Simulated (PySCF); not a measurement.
The PySCF input:
```python
from pyscf import gto, scf, mp

mol = gto.M(
    atom='''
O    -1.05434669   -0.40745506   -0.12561844
C    -0.10444344    0.40406092   -0.04683357
O     1.11194808    0.18461227    0.15144752
H    -0.91558100   -1.37692343   -0.02991756
H    -0.37817902    1.46306326   -0.16957957
H     1.45960960   -0.72776304    0.27386588
''',
    basis='def2-svp',
    charge=1,
    verbose=4,
    max_memory=1800,
)

mf = scf.RHF(mol)
mf.kernel()

pt = mp.MP2(mf, frozen=3)
pt.kernel()
print('E(MP2) = %.10f' % pt.e_tot)
```

### Question
What MP2 correlation energy does MP2/def2-SVP (PySCF) give?

### Answer
-0.4887 Eh

### Question
Predict the nuclear repulsion energy from MP2/def2-SVP.

### Answer
78.4173 Eh

### Question
Give the total energy at the level MP2/def2-SVP.

### Answer
-189.404716 Ha

### Question
Estimate the number of basis functions that MP2/def2-SVP returns for this input.

### Answer
57

### Question
Predict the SCF-reference Mulliken (on the basis functions themselves) charges in atom order from MP2/def2-SVP.

### Answer
O1 -0.18, C2 0.58, O3 -0.18, H4 0.30, H5 0.19, H6 0.30
